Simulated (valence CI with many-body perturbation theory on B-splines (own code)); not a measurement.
# E1 transitions of Fl10+

Level of theory: valence CI with perturbative core correlation (CI+MBPT): four valence electrons over a frozen Dirac-Fock core [Rn] 5f14, a basis of 9 s, 9 p, 10 d, 8 f, 5 g, 3 h, 1 i functions for each j, with the one-electron correlation potential Σ1 (screened to all orders), the two-electron term Σ2, the three-electron term Σ3, Breit, model QED; selected single and double excitations, second order for the rest, scaled by the run's own slope (own B-spline code, finite nucleus).

No measured spectrum was set against this ion. As an estimate, terms of the open shell hold to 2 to 4 % of their energy, and close levels can change places. Core correlation moves these levels by up to 15000 cm⁻¹, and in measured spectra 5 to 20 % of such shifts remained as error; rates that hang on mixing are uncertain with them. The start configuration was taken from a lighter ion of the sequence.

Lines 1 to 35 of 35 in falling wavelength, among levels below 37.107 eV, chosen from the strongest by gf and those to the six lowest levels. Wavelengths and rates use the calculated energies, so an error of 2000 cm⁻¹ moves a line at 20560 Å by 41 % and its rate by three times that or more. Electric multipoles are in the length gauge, E1 and E2 with the static RPA response of the core. Weak lines are less certain than strong ones. Lines between different terms over intervals too small for the method are left out, as are lines whose strength nearly cancels. The highest levels of a list are the least certain.

Levels are named by their leading jj configuration (3d3/2^4 stands for four electrons in 3d with j = 3/2), which in mixed levels can hold well under half, so a name can repeat and another be missing. Letters in brackets count levels of one name in rising energy.

| λ vac (Å) | Upper | Lower | A (s⁻¹) | S (a.u.) |
| --- | --- | --- | --- | --- |
| 20560 | (6d3/2^3 7p1/2) J=2 | (6d3/2 6d5/2^2 7s) J=2 [b] | 1.15e-02 | 2.46e-07 |
| 14170 | (6d3/2^3 7p1/2) J=2 | (6d3/2 6d5/2^2 7s) J=3 [c] | 1.03e+00 | 7.21e-06 |
| 9729 | (6d3/2^3 7p1/2) J=2 | (6d3/2 6d5/2^2 7s) J=1 [b] | 5.60e+00 | 1.27e-05 |
| 6714 | (6d3/2^3 7p1/2) J=2 | (6d3/2 6d5/2^2 7s) J=3 [b] | 2.71e+01 | 2.02e-05 |
| 5077 | (6d3/2^3 7p1/2) J=2 | (6d3/2 6d5/2^2 7s) J=2 [a] | 4.18e+01 | 1.35e-05 |
| 4973 | (6d3/2^3 7p1/2) J=2 | (6d3/2 6d5/2^2 7s) J=1 [a] | 9.03e+01 | 2.74e-05 |
| 4400 | (6d3/2^3 7p1/2) J=2 | (6d3/2 6d5/2^2 7s) J=3 [a] | 4.49e+01 | 9.43e-06 |
| 2721 | (6d3/2^3 7p1/2) J=2 | (6d3/2^2 6d5/2 7s) J=2 [c] | 4.68e+04 | 2.32e-03 |
| 2039 | (6d3/2^3 7p1/2) J=2 | (6d3/2^2 6d5/2 7s) J=3 [c] | 2.11e+03 | 4.41e-05 |
| 1664 | (6d3/2^3 7p1/2) J=2 | (6d3/2^2 6d5/2 7s) J=1 [b] | 2.48e+06 | 2.82e-02 |
| 1618 | (6d3/2^3 7p1/2) J=2 | (6d3/2^2 6d5/2 7s) J=3 [b] | 1.95e+05 | 2.03e-03 |
| 1505 | (6d3/2^3 7p1/2) J=2 | (6d3/2^2 6d5/2 7s) J=2 [b] | 4.89e+06 | 4.12e-02 |
| 1347 | (6d3/2^3 7p1/2) J=2 | (6d3/2^2 6d5/2 7s) J=1 [a] | 8.31e+05 | 5.01e-03 |
| 1262 | (6d3/2^3 7p1/2) J=2 | (6d3/2^2 6d5/2 7s) J=2 [a] | 4.25e+06 | 2.11e-02 |
| 1220 | (6d3/2^3 7p1/2) J=2 | (6d3/2^2 6d5/2 7s) J=3 [a] | 9.98e+04 | 4.47e-04 |
| 1165 | (6d3/2^3 7p1/2) J=2 | (6d5/2^4) J=2 | 2.05e+05 | 8.01e-04 |
| 865.6 | (6d3/2^3 7p1/2) J=2 | (6d3/2^3 7s) J=2 | 7.37e+08 | 1.18e+00 |
| 846.0 | (6d3/2^3 7p1/2) J=2 | (6d3/2 6d5/2^3) J=2 [b] | 4.47e+07 | 6.68e-02 |
| 820.6 | (6d3/2^3 7p1/2) J=2 | (6d3/2^3 7s) J=1 | 1.02e+09 | 1.39e+00 |
| 814.2 | (6d3/2^3 7p1/2) J=2 | (6d3/2 6d5/2^3) J=3 [c] | 6.69e-01 | 8.91e-10 |
| 806.8 | (6d3/2^3 7p1/2) J=2 | (6d3/2 6d5/2^3) J=1 [b] | 1.14e+08 | 1.48e-01 |
| 732.2 | (6d3/2^3 7p1/2) J=2 | (6d3/2 6d5/2^3) J=3 [b] | 4.10e+02 | 3.97e-07 |
| 716.7 | (6d3/2^3 7p1/2) J=2 | (6d3/2 6d5/2^3) J=2 [a] | 6.68e+05 | 6.07e-04 |
| 676.4 | (6d3/2^3 7p1/2) J=2 | (6d3/2 6d5/2^3) J=1 [a] | 8.79e+06 | 6.71e-03 |
| 655.2 | (6d3/2^3 7p1/2) J=2 | (6d3/2 6d5/2^3) J=3 [a] | 5.48e+02 | 3.80e-07 |
| 627.5 | (6d3/2^3 7p1/2) J=2 | (6d3/2^2 6d5/2^2) J=2 [d] | 1.15e+07 | 7.04e-03 |
| 571.7 | (6d3/2^3 7p1/2) J=2 | (6d3/2^2 6d5/2^2) J=2 [c] | 3.74e+07 | 1.72e-02 |
| 531.9 | (6d3/2^3 7p1/2) J=2 | (6d3/2^2 6d5/2^2) J=2 [b] | 4.67e+07 | 1.73e-02 |
| 530.4 | (6d3/2^3 7p1/2) J=2 | (6d3/2^2 6d5/2^2) J=3 [b] | 6.75e+05 | 2.48e-04 |
| 515.2 | (6d3/2^3 7p1/2) J=2 | (6d3/2^2 6d5/2^2) J=1 | 5.94e+07 | 2.00e-02 |
| 496.7 | (6d3/2^3 7p1/2) J=2 | (6d3/2^2 6d5/2^2) J=3 [a] | 2.01e+06 | 6.09e-04 |
| 488.0 | (6d3/2^3 7p1/2) J=2 | (6d3/2^2 6d5/2^2) J=2 [a] | 2.93e+06 | 8.40e-04 |
| 423.1 | (6d3/2^3 7p1/2) J=2 | (6d3/2^3 6d5/2) J=3 | 2.02e+07 | 3.77e-03 |
| 415.5 | (6d3/2^3 7p1/2) J=2 | (6d3/2^3 6d5/2) J=2 | 2.80e+05 | 4.96e-05 |
| 392.9 | (6d3/2^3 7p1/2) J=2 | (6d3/2^3 6d5/2) J=1 | 2.48e+07 | 3.71e-03 |

Cost: the calculation behind this took 5.8 min of wall time on one thread of Intel Xeon at 2.3 GHz. The host was shared with other jobs, which can slow a run.
